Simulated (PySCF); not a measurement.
C7H10N2Si.
SMILES: `C=CC1=NN=CC(C)=C1[SiH3]`

Torsions of this conformer, `[CH2:1]=[CH:2][c:3]1[n:4][n:5][cH:6][c:7]([CH3:8])[c:9]1[SiH3:10]`: C1–C2–C3–N4 -1°.

The closed-shell ground state was solved at several levels (PySCF, density fitting, gas phase, non-relativistic). The structure is a single PBE0-D3(BJ)/def2-SVP conformer in the gas phase; no vibrational or solvent corrections.

| level | basis functions | total energy (Eh) | HOMO (eV) | LUMO (eV) | gap (eV) | dipole (D) |
| --- | --- | --- | --- | --- | --- | --- |
| CAM-B3LYP/def2-SVPD | 284 | -671.1392 | -8.01 | -0.66 | 7.35 | 3.78 |
| CAM-B3LYP/pcSseg-1 | 227 | -671.4404 | -8.04 | -0.60 | 7.44 | 3.77 |

(1) What might PBE0/pcSseg-1 (227 basis functions) give for the same quantities?

(2) Over all these levels, which gives the widest orbital gap and which the narrowest?

(3) How far do the dipole and the HOMO energy spread over the levels?

Answers

(1) Total energy -671.0610 Eh, HOMO -6.63 eV, LUMO -1.71 eV, gap 4.92 eV, dipole 3.69 D.

(2) CAM-B3LYP/pcSseg-1 (range-separated hybrid) has the widest, 7.44 eV, and PBE0/pcSseg-1 (global hybrid, 25 % exact exchange) the narrowest, 4.92 eV. The two share the basis. From the narrowest to the widest the HOMO moves by -1.41 eV and the LUMO by +1.11 eV.

(3) The dipole runs from 3.69 to 3.78 D (mean 3.75 D) and the HOMO from -8.04 to -6.63 eV.

Wall times with 20 atoms in the input: PBE0/pcSseg-1 NMR shielding, 46 s; CAM-B3LYP/pcSseg-1 NMR shielding, 50 s; TDDFT CAM-B3LYP/def2-SVPD, 6.4 min. They ran on one thread of Arm Neoverse V2. The times give a sense of scale, and aren't a controlled comparison. The hosts were shared, so the times are rough.
